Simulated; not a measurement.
The numbers below are computed, except where a source is named.
Numerical settings for the seaborgium ion Sg2+, [Rn] 5f14 6d3 7s1. Level of theory: scalar-relativistic Kohn-Sham, PBEsol, spin-unpolarised, spherical densities, finite nucleus; Fermi nuclear charge, rms radius 5.97 fm (estimated from 0.836 A^(1/3) + 0.57 fm) (a radial shooting solver on a logarithmic mesh with Libxc functionals). The defaults (mesh step 0.008 in ln r, mesh end at 40 bohr or more with all orbitals vanishing there, Anderson mixing 0.5 over 9 steps, residual threshold near 1e-9 with the energy settled to 1e-9 hartree or 1e-11 of itself, here a cap of 76 iterations) give E = -40444.355 hartree and 6d at -20.216 eV in 14 iterations. Times are rough (one thread of a shared host). Changes against that run (0 stands for a change within the tolerance of the run):

| setting | iterations | converged | E (mhartree) | e(6d) (meV) | CPU (s) |
|---|---|---|---|---|---|
| mesh step in ln r 0.005 | 14 | yes | 0 | 0 | 0.28 |
| mesh step in ln r 0.08 | 2 | no | diverged | - | 0.01 |
| mesh step in ln r 0.003 | 14 | yes | 0 | 0 | 0.45 |
| mesh end (bohr) 5 | 15 | yes | +39.2 | +793 | 0.17 |
| mesh end (bohr) 3 | 15 | level above zero | +1.47e+03 | +1.27e+04 | 0.16 |
| residual threshold 0.1 | 11 | yes | 0 | +0.0137 | 0.15 |
| residual threshold 0.01 | 11 | yes | 0 | +0.0137 | 0.15 |
| mixing 1 | 12 | yes | 0 | 0 | 0.16 |
| linear mixing, mixing 1 | 76 | no | +6.36e+05 | +1.63e+04 | 2.3 |
| linear mixing, mixing 0.2 | 76 | no | 0 | 0 | 0.73 |
| mixing history 20 | 19 | yes | 0 | 0 | 0.21 |
| iteration cap 5 | 5 | no | +4.99 | +123 | 0.08 |

Settled on a wrong energy, with an occupied level pushed above zero by the early mesh end: mesh end (bohr) 3 (+1.47 hartree). Apart from these: settings that end as converged yet miss the energy by more than 1 mhartree: mesh end (bohr) 5 (+0.0392 hartree). A mesh that ends early acts as a hard wall.

Hardware used for the timed runs behind this: one thread of Arm Neoverse V2. The machines were shared with other jobs.
